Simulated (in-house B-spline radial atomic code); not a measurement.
At²⁺. Computed with a B-spline radial atomic code. Model: all-electron spherical atom, spin shells full or empty, radial basis limit, no spin-orbit coupling, Breit or QED, empty-state partial waves extrapolated as (l+1/2)^-4, RPA, G0W0 and static COHSEX of the highest shell as one setting changes (uncorrelated shells keep exact exchange).

Without the two-electron picture change, core correlation of heavy ions comes too large.

Given: element At; charge 2; filled core Xe; hamiltonian one-electron scalar X2C; mean-field start LDA VWN5; highest l of empty states 9; nuclear rms radius 5.5391 fm; highest mean-field shell 6p up.

Shell: 4f 7 7, 5d 5 5, 6s 1 1, 6p 3 0 (electrons up and down).

```csv
lowest nl shells left uncorrelated,RPA correlation energy (hartree),G0W0 level (eV),G0W0 minus most complete (meV),COHSEX level (eV),linearised minus solved G0W0 (meV)
0,-7.4844,-29.014,0,-30.906,-27.3
1,-7.2266,-29.014,0.2,-30.906,-27.3
2,-7.0076,-29.014,0.2,-30.906,-27.3
3,-6.3757,-29.014,0.6,-30.905,-27.3
4,-6.1731,-29.014,0.4,-30.906,-27.3
5,-5.5437,-29.016,-1.8,-30.911,-27.3
6,-4.4929,-29.011,3,-30.9,-27.3
7,-4.3035,-29.014,0.3,-30.905,-27.3
8,-3.7314,-29.031,-17.2,-30.944,-27.5
9,-2.7539,-29.016,-2.1,-30.917,-27.3
10,-1.3629,-28.953,61.3,-30.796,-26.5
11,?,?,?,?,?
12,-0.82649,-28.951,63,-30.795,-26.6
13,?,?,?,?,?
14,-0.057749,-28.747,267.7,-30.053,-22.8
```

What follows for lowest nl shells left uncorrelated = 13?

RPA correlation energy -0.1486 hartree; G0W0 level -28.665 eV; G0W0 minus most complete 349.4 meV; COHSEX level -30.247 eV; linearised minus solved G0W0 -24.4 meV.

What follows for lowest nl shells left uncorrelated = 11?

RPA correlation energy -1.2302 hartree; G0W0 level -28.956 eV; G0W0 minus most complete 58.7 meV; COHSEX level -30.803 eV; linearised minus solved G0W0 -26.5 meV.

Run times: 15 timed runs behind this took 1.4 to 11 s of wall time each (median 5.8 s), on one thread of Intel Xeon Platinum 8488C (Sapphire Rapids). The hosts were shared with other jobs.
